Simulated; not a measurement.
Ra, configuration [Rn] 5f1 7s1 (not the ground configuration).

Method: Dirac Kohn-Sham, PBE, spin-unpolarised, spherical densities, point nucleus; open shells are shared between the two j in proportion to 2j + 1; computed with a radial shooting solver on a logarithmic mesh with Libxc functionals.

Energy parts (eV):
total: -681648.24
kinetic: 817725.98
electron-nucleus: -1744260.85
Hartree: 256903.76
exchange-correlation: -12017.13

Orbitals (lengths in bohr, moments of r in powers of bohr; r(90%) holds 90 % of the orbital's charge):
[
 {"orbital": "1s1/2", "occ.": "2", "eigenvalue (eV)": "-104026.4", "<1/r>": "113.8", "<r^4>": "2.468e-07", "r(90%)": "0.0268"},
 {"orbital": "2s1/2", "occ.": "2", "eigenvalue (eV)": "-19099.53", "<1/r>": "28.49", "<r^4>": "0.00003427", "r(90%)": "0.0953"},
 {"orbital": "2p1/2", "occ.": "2", "eigenvalue (eV)": "-18385.76", "<1/r>": "28.40", "<r^4>": "0.00001987", "r(90%)": "0.0829"},
 {"orbital": "2p3/2", "occ.": "4", "eigenvalue (eV)": "-15309.07", "<1/r>": "21.65", "<r^4>": "0.00003509", "r(90%)": "0.0957"},
 {"orbital": "3s1/2", "occ.": "2", "eigenvalue (eV)": "-4738.890", "<1/r>": "10.40", "<r^4>": "0.001224", "r(90%)": "0.232"},
 {"orbital": "3p1/2", "occ.": "2", "eigenvalue (eV)": "-4415.943", "<1/r>": "10.30", "<r^4>": "0.001048", "r(90%)": "0.224"},
 {"orbital": "3p3/2", "occ.": "4", "eigenvalue (eV)": "-3715.555", "<1/r>": "8.523", "<r^4>": "0.001588", "r(90%)": "0.248"},
 {"orbital": "3d3/2", "occ.": "4", "eigenvalue (eV)": "-3197.686", "<1/r>": "8.426", "<r^4>": "0.001019", "r(90%)": "0.223"},
 {"orbital": "3d5/2", "occ.": "6", "eigenvalue (eV)": "-3052.533", "<1/r>": "8.052", "<r^4>": "0.001150", "r(90%)": "0.229"},
 {"orbital": "4s1/2", "occ.": "2", "eigenvalue (eV)": "-1164.734", "<1/r>": "4.445", "<r^4>": "0.02557", "r(90%)": "0.492"},
 {"orbital": "4p1/2", "occ.": "2", "eigenvalue (eV)": "-1021.479", "<1/r>": "4.331", "<r^4>": "0.02641", "r(90%)": "0.497"},
 {"orbital": "4p3/2", "occ.": "4", "eigenvalue (eV)": "-843.1852", "<1/r>": "3.719", "<r^4>": "0.03882", "r(90%)": "0.547"},
 {"orbital": "4d3/2", "occ.": "4", "eigenvalue (eV)": "-613.1475", "<1/r>": "3.533", "<r^4>": "0.04217", "r(90%)": "0.561"},
 {"orbital": "4d5/2", "occ.": "6", "eigenvalue (eV)": "-580.0482", "<1/r>": "3.402", "<r^4>": "0.04706", "r(90%)": "0.576"},
 {"orbital": "4f5/2", "occ.": "6", "eigenvalue (eV)": "-278.9696", "<1/r>": "3.112", "<r^4>": "0.05619", "r(90%)": "0.602"},
 {"orbital": "4f7/2", "occ.": "8", "eigenvalue (eV)": "-270.7405", "<1/r>": "3.062", "<r^4>": "0.05937", "r(90%)": "0.610"},
 {"orbital": "5s1/2", "occ.": "2", "eigenvalue (eV)": "-244.4984", "<1/r>": "1.928", "<r^4>": "0.5078", "r(90%)": "1.04"},
 {"orbital": "5p1/2", "occ.": "2", "eigenvalue (eV)": "-191.3131", "<1/r>": "1.813", "<r^4>": "0.6335", "r(90%)": "1.10"},
 {"orbital": "5p3/2", "occ.": "4", "eigenvalue (eV)": "-152.2241", "<1/r>": "1.589", "<r^4>": "0.9489", "r(90%)": "1.21"},
 {"orbital": "5d3/2", "occ.": "4", "eigenvalue (eV)": "-75.2703", "<1/r>": "1.351", "<r^4>": "1.848", "r(90%)": "1.44"},
 {"orbital": "5d5/2", "occ.": "6", "eigenvalue (eV)": "-69.7247", "<1/r>": "1.303", "<r^4>": "2.101", "r(90%)": "1.48"},
 {"orbital": "6s1/2", "occ.": "2", "eigenvalue (eV)": "-37.9356", "<1/r>": "0.7846", "<r^4>": "14.38", "r(90%)": "2.39"},
 {"orbital": "6p1/2", "occ.": "2", "eigenvalue (eV)": "-23.9040", "<1/r>": "0.6806", "<r^4>": "25.59", "r(90%)": "2.77"},
 {"orbital": "6p3/2", "occ.": "4", "eigenvalue (eV)": "-18.2540", "<1/r>": "0.5917", "<r^4>": "42.44", "r(90%)": "3.14"},
 {"orbital": "7s1/2", "occ.": "1", "eigenvalue (eV)": "-5.5036", "<1/r>": "0.2861", "<r^4>": "697.7", "r(90%)": "6.34"},
 {"orbital": "5f5/2", "occ.": "0.428571", "eigenvalue (eV)": "-0.3899", "<1/r>": "0.1234", "<r^4>": "101600", "r(90%)": "22.4"},
 {"orbital": "5f7/2", "occ.": "0.571429", "eigenvalue (eV)": "-0.3752", "<1/r>": "0.09428", "<r^4>": "119600", "r(90%)": "23.2"}
]

The highest occupied level is 5f7/2 at -0.375 eV. Summed over all electrons, <r^2> = 344.2 bohr^2, which gives a Langevin (diamagnetic) susceptibility term of -273 x 10^-6 cm^3/mol. The density falls to 0.001 e/bohr^3 at r = 4.85 bohr.

Time and hardware: the run behind this took 0.32 s of wall time on one thread (processor not recorded).
